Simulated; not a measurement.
The numbers below are computed, except where a source is named.
Sg XIII, configuration [Xe] 4f14 5d10 5f8 6s1.75 6p6 7p0.25 (fractional occupations, a model configuration).

Code: a radial shooting solver on a logarithmic mesh with Libxc functionals. Model: scalar-relativistic Kohn-Sham, BLYP, spin-unpolarised, spherical densities, finite nucleus; Fermi nuclear charge, rms radius 5.97 fm (estimated from 0.836 A^(1/3) + 0.57 fm).

Energy parts (Ry):
part                        energy
total                  -80820.5039
kinetic                102420.6378
electron-nucleus      -209711.2841
Hartree                 27681.5767
exchange-correlation    -1211.4343

Orbitals (lengths in bohr, moments of r in powers of bohr; r(90%) holds 90 % of the orbital's charge):
orbital  occ.  eigenvalue (Ry)       <r^4>      <r>  r(90%)   <1/r>
1s          2        -12196.88   8.797e-08  0.01087  0.0205   163.2
2s          2        -2431.668  0.00001112  0.04558  0.0718   38.56
2p          6        -1899.366  0.00001216  0.04466  0.0734   29.09
3s          2        -654.0122   0.0003926   0.1184   0.174   13.93
3p          6        -510.6711   0.0005377   0.1262   0.189   11.35
3d         10        -413.0514   0.0004268   0.1159   0.179   10.31
4s          2        -192.9345    0.007424   0.2529   0.361   6.112
4p          6        -146.3836     0.01135   0.2794   0.402   5.119
4d         10        -109.1729     0.01380   0.2883   0.424   4.601
4f         14        -73.09606     0.01307   0.2756   0.420   4.257
5s          2        -59.53576      0.1105   0.5030   0.707   2.884
5p          6        -44.11695      0.1890   0.5726   0.809   2.421
5d         10        -30.69323      0.3177   0.6439   0.925   2.079
5f          8        -18.03484      0.6960   0.7611    1.13   1.692
6s       1.75        -21.44283       1.619   0.9920    1.38   1.375
6p          6        -16.72932       3.034    1.160    1.62   1.144
7p       0.25         -8.98567       29.38    2.066    2.84  0.6404

The highest occupied level is 7p at -122.26 eV. The electron density at the nucleus is 2.342e+07 e/bohr^3 (large components only).

The run behind this took 0.23 s (wall time) on one thread (processor not recorded).
